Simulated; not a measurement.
All-electron atom: Cu14+ in [Ne] 3s2 3p3. All-electron calculation, non-relativistic Kohn-Sham, LDA (Slater exchange, Perdew-Wang correlation), spin-unpolarised, spherical densities, point nucleus. Program: a radial shooting solver on a logarithmic mesh with Libxc functionals.

Unscreened Slater integrals over Kohn-Sham orbitals (hartree). Empty in this configuration: 3d.

integral,value
"F0(3p,3p)",1.4775
"F2(3p,3p)",0.74928
"F0(3p,3s)",1.4627
"G1(3p,3s)",0.96141
"F0(3p,2p)",1.9670
"F2(3p,2p)",0.46543
"G0(3p,2p)",0.18658
"G2(3p,2p)",0.20091
"F0(3p,2s)",1.9130
"G1(3p,2s)",0.14623
"F0(3p,3d)",1.5275
"F2(3p,3d)",0.74741
"G1(3p,3d)",0.83751
"G3(3p,3d)",0.54907
"F0(3s,3s)",1.4512
"F0(3s,2p)",1.9085
"G1(3s,2p)",0.18545
"F0(3s,2s)",1.8700
"G0(3s,2s)",0.14706
"F0(3s,3d)",1.5122
"G2(3s,3d)",0.63494
"F0(2p,2p)",4.4258
"F2(2p,2p)",2.0962
"F0(2p,2s)",4.0509
"G1(2p,2s)",2.3185
"F0(2p,3d)",2.0710
"F2(2p,3d)",0.56264
"G1(2p,3d)",0.49190
"G3(2p,3d)",0.28225
"F0(2s,2s)",3.8113
"F0(2s,3d)",2.0500
"G2(2s,3d)",0.46258
"F0(3d,3d)",1.6122
"F2(3d,3d)",0.82440
"F4(3d,3d)",0.53113

Derived for the open shells (J is the average intra-shell exchange parameter used in DFT+U). 3p: J = F2/5 = 0.1499 hartree.

The calculation behind this took 0.05 s of wall time on one thread (processor not recorded).
